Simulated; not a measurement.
Results of a calculation; reference values are marked as such.
The beryllium ion Be3+, configuration 1s1. Level of theory: scalar-relativistic Kohn-Sham, RPBE, spin-polarised, spherical densities, finite nucleus; open shells are filled with parallel spins first; Fermi nuclear charge, rms radius 2.519 fm (a radial shooting solver on a logarithmic mesh with Libxc functionals).

Normalised radial functions P(r) = r R(r), r in bohr:

r	1s up
0.02892	0.4148
0.03367	0.4737
0.0392	0.5392
0.04563	0.6116
0.05312	0.6907
0.06185	0.7762
0.072	0.8672
0.08382	0.9624
0.0968	1.0546
0.1127	1.1513
0.1312	1.2437
0.1527	1.3272
0.1778	1.3963
0.207	1.4450
0.241	1.4671
0.2805	1.4567
0.3266	1.4096
0.3802	1.3237
0.4426	1.2007
0.5152	1.0462
0.595	0.8800
0.6927	0.6967
0.8064	0.5196
0.9388	0.3613
1.093	0.2310
1.272	0.1338
1.481	0.0692

1s up: eigenvalue -192.87 eV, 0 radial nodes, <r> = 0.377 bohr, 90 % of the charge inside 0.672 bohr.

Run time: the calculation behind this took 0.03 s of wall time on one thread (processor not recorded).
